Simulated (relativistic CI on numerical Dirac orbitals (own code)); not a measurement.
# Sensitivity of the levels of Ts LVI to α and to the nuclear radius

Calculated at this level of theory: Dirac-Coulomb-Breit CI, separate exchange-only KLI orbitals for each configuration, derivatives by finite differences, unscaled Slater integrals, QED left out (own radial code, finite nucleus).

CI space (outside the closed core [Kr] 4d10): 4f¹⁴5s², 4f¹⁴5s5p, 4f¹⁴5p², 4f¹⁴5s5d, 4f¹⁴5s5f, 4f¹⁴5d², 4f¹²5s²5p², 4f¹³5s²5p. Levels of other configurations are missing.

With x = (α/α₀)² − 1 an excitation energy changes as ω = ω₀ + qx; K = 2q/ω₀ is the relative enhancement. Terms are leading LS components, so labels can repeat. The field-shift factor is F = δν/δ⟨r²⟩ for the transition from the lowest level.

Lowest level 4f¹⁴5s² ¹S0.

```
        Level  ω₀ (cm⁻¹)    q (cm⁻¹)       K  F (GHz/fm²)
4f¹⁴5s5p ³P°0     916274      104500   0.228       -44200
4f¹⁴5s5p ³P°1     989994      129800   0.262       -44400
  4f¹⁴5p² ³P0    2058555      281800   0.274       -89000
4f¹⁴5s5p ³P°2    3965726   5.885e+06    2.97       -60900
4f¹⁴5s5p ¹P°1    4085742   5.813e+06    2.85       -60100
4f¹³5s²5p ³D3    4356274  -7.229e+06   -3.32        18600
4f¹³5s²5p ³G4    4362068  -7.225e+06   -3.31        18600
4f¹³5s²5p ³G3    4740402  -6.886e+06   -2.91        18900
4f¹³5s²5p ³F2    4759092  -6.863e+06   -2.88        18800
  4f¹⁴5p² ³P1    5034162   5.994e+06    2.38      -105000
  4f¹⁴5p² ¹D2    5048505    5.99e+06    2.37      -104000
 4f¹⁴5s5d ³D1    5528706    5.98e+06    2.16       -60400
 4f¹⁴5s5d ³D2    5565133   5.965e+06    2.14       -60800
 4f¹⁴5s5d ³D3    6021196   6.522e+06    2.17       -60300
 4f¹⁴5s5d ¹D2    6078636   6.489e+06    2.14       -60500
4f¹³5s²5p ³G5    7412965  -1.426e+06  -0.385         1960
4f¹³5s²5p ¹D2    7420166  -1.423e+06  -0.383         1960
4f¹³5s²5p ¹F3    7434984  -1.424e+06  -0.383         1960
4f¹³5s²5p ³F4    7451714  -1.423e+06  -0.382         1970
4f¹³5s²5p ³D1    7784024  -1.079e+06  -0.277         2190
4f¹³5s²5p ³G4    7806884  -1.079e+06  -0.276         2190
4f¹³5s²5p ³F2    7820374  -1.078e+06  -0.276         2190
4f¹³5s²5p ³F3    7834440  -1.077e+06  -0.275         2200
```

At this charge energies of transitions that change n are usually good to better than 1 %, and those within a shell (Δn = 0) to a few per cent.
